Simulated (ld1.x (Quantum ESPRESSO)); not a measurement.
# Plane-wave convergence, TM potential for Cl (Z = 17)

ld1.x (Quantum ESPRESSO) 7.5 input, shortened:

```
&input
   title='Cl', zed=17., rel=0, dft='WC', iswitch=3,
   config='[Ne] 3s2 3p5 3d-2'
 /
 &inputp
   pseudotype=2, tm=.true., lloc=0,
   nlcc=.true., rcore=0.90
 /
3
3P  2  1   5.00   0.00  1.00  1.00  0.0
3D  3  2  -2.00   2.46  1.25  1.25  0.0
3S  1  0   2.00   0.00  1.15  1.15  0.0
 &test
   configts(1)='3s2 3p5'
 /
```

The pseudo-atom Hamiltonian at the reference potential is diagonalised in spherical Bessel functions j_l(qr) that vanish at 20 bohr, with q² up to the cutoff. All-electron valence levels (Ry): 3p -0.6309, 3s -1.5045.

Q: How do the lowest levels (Ry) of each channel move with the cutoff, and are there ghosts?

A:

```json
{"cutoff (Ry)": "8", "p #1": "-0.5165", "p #2": "0.0371", "d #1": "0.0751", "s #1": "-1.2995", "f #1": "0.1192", "Σ f·Δε (mRy)": "981.8"}
{"cutoff (Ry)": "18", "p #1": "-0.5467", "p #2": "0.0364", "d #1": "0.0750", "s #1": "-1.4693", "f #1": "0.1192", "Σ f·Δε (mRy)": "490.7"}
{"cutoff (Ry)": "30", "p #1": "-0.5486", "p #2": "0.0364", "d #1": "0.0750", "s #1": "-1.4941", "f #1": "0.1192", "Σ f·Δε (mRy)": "432.0"}
{"cutoff (Ry)": "50", "p #1": "-0.5560", "p #2": "0.0363", "d #1": "0.0749", "s #1": "-1.4997", "f #1": "0.1192", "Σ f·Δε (mRy)": "383.7"}
{"cutoff (Ry)": "70", "p #1": "-0.5851", "p #2": "0.0357", "d #1": "0.0749", "s #1": "-1.5037", "f #1": "0.1192", "Σ f·Δε (mRy)": "230.3"}
{"cutoff (Ry)": "110", "p #1": "-0.6279", "p #2": "0.0350", "d #1": "0.0749", "s #1": "-1.5041", "f #1": "0.1192", "Σ f·Δε (mRy)": "15.4"}
{"cutoff (Ry)": "160", "p #1": "-0.6304", "p #2": "0.0349", "d #1": "0.0749", "s #1": "-1.5044", "f #1": "0.1192", "Σ f·Δε (mRy)": "2.4"}
{"cutoff (Ry)": "260", "p #1": "-0.6307", "p #2": "0.0349", "d #1": "0.0749", "s #1": "-1.5045", "f #1": "0.1192", "Σ f·Δε (mRy)": "0.6"}
{"cutoff (Ry)": "400", "p #1": "-0.6308", "p #2": "0.0349", "d #1": "0.0749", "s #1": "-1.5045", "f #1": "0.1192", "Σ f·Δε (mRy)": "0.0"}
```

Result: no extra level below or beside the all-electron valence levels (p, d, s, f tested); 10 mRy is reached at 120 Ry and 1 mRy at 200 Ry.

Time and hardware: the calculation behind this took 0.86 s (wall time) on one thread (processor not recorded).
